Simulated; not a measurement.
Bk3+, configuration [Rn] 5f8. Calculated with a radial shooting solver on a logarithmic mesh with Libxc functionals: scalar-relativistic Kohn-Sham, PBEsol, spin-unpolarised, spherical densities, finite nucleus; Fermi nuclear charge, rms radius 5.82 fm (estimated from 0.836 A^(1/3) + 0.57 fm).

Local quantities along the radius. ELF = 1/(1 + alpha^2) is the electron localisation function; alpha = (tau - tau_W)/tau_unif compares the Pauli kinetic energy density with that of the uniform gas. tau is taken from the large components.

| r (bohr) | ELF | alpha |
|---|---|---|
| 0.0006951 | 1.000 | 0.01710 |
| 0.000927 | 1.000 | 0.01947 |
| 0.001246 | 0.999 | 0.02297 |
| 0.001662 | 0.999 | 0.02807 |
| 0.002235 | 0.999 | 0.03631 |
| 0.002981 | 0.998 | 0.04970 |
| 0.004008 | 0.994 | 0.07458 |
| 0.005345 | 0.985 | 0.1223 |
| 0.007187 | 0.950 | 0.2287 |
| 0.009585 | 0.822 | 0.4655 |
| 0.01289 | 0.522 | 0.9561 |
| 0.01719 | 0.338 | 1.399 |
| 0.02311 | 0.448 | 1.111 |
| 0.03107 | 0.690 | 0.6708 |
| 0.04144 | 0.733 | 0.6041 |
| 0.05572 | 0.492 | 1.016 |
| 0.07431 | 0.363 | 1.324 |
| 0.09991 | 0.633 | 0.7607 |
| 0.1333 | 0.654 | 0.7275 |
| 0.1792 | 0.322 | 1.452 |
| 0.2389 | 0.566 | 0.8752 |
| 0.3213 | 0.696 | 0.6602 |
| 0.4285 | 0.354 | 1.351 |
| 0.5761 | 0.491 | 1.017 |
| 0.7684 | 0.609 | 0.8010 |
| 1.033 | 0.419 | 1.177 |
| 1.389 | 0.512 | 0.9757 |
| 1.852 | 0.532 | 0.9377 |
| 2.491 | 0.225 | 1.859 |
| 3.322 | 0.018 | 7.460 |
| 4.466 | 0.000 | 68.83 |

On this mesh the ELF has minima near r = 0.017, 0.074, 0.18, 0.50, 1.0 bohr, which separate the shells, and maxima near 0.036 (0.74), 0.12 (0.70), 0.28 (0.70), 0.67 (0.63), 1.6 (0.56).

Self-consistent cycle (total energy in hartree, residual of the potential): 1: -32010.89482, 3e+01; 2: -32035.61026, 1e+01; 3: -32039.46184, 1e+00; 4: -32038.73806, 1e+00; 5: -32038.96176, 3e-01; 6: -32038.99190, 7e-02; 7: -32038.99401, 2e-03; 8: -32038.99405, 3e-03; 9: -32038.99408, 3e-04; 10: -32038.99408, 2e-04; 11: -32038.99408, 6e-05; 12: -32038.99408, 4e-06; 13: -32038.99408, 4e-08; 14: -32038.99408, 9e-09.

Timing: the run behind this took 0.18 s (wall time) on one thread of Intel Xeon Platinum 8375C. The host was shared with other jobs, which can slow a run.
